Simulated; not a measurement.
Q: Charge is removed step by step from the 7s level of Rf+, starting from [Rn] 5f14 6d1 7s2. Method: scalar-relativistic Kohn-Sham, PBEsol, spin-unpolarised, spherical densities, finite nucleus; Fermi nuclear charge, rms radius 5.95 fm (estimated from 0.836 A^(1/3) + 0.57 fm); computed with a radial shooting solver on a logarithmic mesh with Libxc functionals. At the starting occupation the eigenvalue is -12.521 eV. Estimate the energy to remove one whole electron from this level, the eigenvalue at the end, and how far E(n) bends from a straight line.

A: Delta-SCF 15.966 eV; final eigenvalue -19.507 eV; the deviation from the straight line is -0.873 eV at 0.5 electron removed, the largest on the grid computed. Slater's transition state (half an electron removed) gives 15.957 eV. Integrating minus the eigenvalue over the occupation (Janak's theorem) gives 15.976 eV. In this scalar-relativistic scheme the density is built from large components alone, so the theorem holds only approximately. The mean slope of the eigenvalue, de/dn, is 6.99 eV per electron.

Cost: 11 timed runs behind this took 0.18 to 0.19 s of wall time each (median 0.19 s), on one thread (processor not recorded).
